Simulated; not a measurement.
The berkelium ion Bk2+, 95 electrons, occupied as [Rn] 5f8 7s1 (not the ground configuration). All-electron calculation, non-relativistic Kohn-Sham, PBE, spin-polarised, spherical densities, point nucleus; open shells are filled with parallel spins first (spin-orbit coupling, left out, can overturn this in heavy ions); relativity is left out, which matters for an element this heavy. Program: a radial shooting solver on a logarithmic mesh with Libxc functionals.

Normalised radial functions P(r) = r R(r), r in bohr:

| r | 6s down | 6p down | 7s down |
|---|---|---|---|
| 0.0005179 | 0.0174 | 0.0002 | 0.0071 |
| 0.0007132 | 0.0236 | 0.0004 | 0.0096 |
| 0.0009743 | 0.0314 | 0.0008 | 0.0128 |
| 0.001342 | 0.0416 | 0.0015 | 0.0170 |
| 0.001848 | 0.0544 | 0.0028 | 0.0223 |
| 0.002545 | 0.0697 | 0.0052 | 0.0286 |
| 0.003476 | 0.0862 | 0.0093 | 0.0353 |
| 0.004787 | 0.1027 | 0.0166 | 0.0421 |
| 0.006593 | 0.1141 | 0.0287 | 0.0468 |
| 0.009007 | 0.1135 | 0.0474 | 0.0465 |
| 0.0124 | 0.0906 | 0.0755 | 0.0371 |
| 0.01708 | 0.0359 | 0.1117 | 0.0147 |
| 0.02352 | -0.0509 | 0.1480 | -0.0209 |
| 0.03214 | -0.1429 | 0.1633 | -0.0585 |
| 0.04426 | -0.1861 | 0.1255 | -0.0762 |
| 0.06095 | -0.1050 | 0.0082 | -0.0429 |
| 0.08326 | 0.0948 | -0.1500 | 0.0390 |
| 0.1147 | 0.2577 | -0.2258 | 0.1055 |
| 0.1579 | 0.1294 | -0.0678 | 0.0523 |
| 0.2175 | -0.2390 | 0.2333 | -0.0986 |
| 0.2971 | -0.3311 | 0.2852 | -0.1339 |
| 0.4091 | 0.1335 | -0.1053 | 0.0594 |
| 0.5634 | 0.5249 | -0.4630 | 0.2111 |
| 0.7697 | 0.1313 | -0.1994 | 0.0277 |
| 1.06 | -0.6632 | 0.4879 | -0.2851 |
| 1.46 | -0.9690 | 0.8916 | -0.2705 |
| 2.01 | -0.6620 | 0.7452 | 0.1361 |
| 2.746 | -0.2545 | 0.3689 | 0.5439 |
| 3.782 | -0.0503 | 0.1038 | 0.6083 |
| 5.208 | -0.0043 | 0.0141 | 0.3359 |
| 7.115 | -0.0001 | 0.0008 | 0.0992 |
| 9.798 | 0.0000 | 0.0000 | 0.0132 |

6s down: eigenvalue -54.152 eV, 5 radial nodes at r = 0.0197, 0.0728, 0.178, 0.381, 0.812 bohr, <r> = 1.56 bohr, 90 % of the charge inside 2.21 bohr. 6p down: eigenvalue -38.564 eV, 4 radial nodes at r = 0.0620, 0.170, 0.382, 0.849 bohr, <r> = 1.74 bohr, 90 % of the charge inside 2.50 bohr. 7s down (empty): eigenvalue -13.783 eV, 6 radial nodes at r = 0.0197, 0.0727, 0.178, 0.379, 0.790, 1.84 bohr, <r> = 3.64 bohr, 90 % of the charge inside 5.13 bohr.

Cost: the run behind this took 0.25 s (wall time) on one thread (processor not recorded).
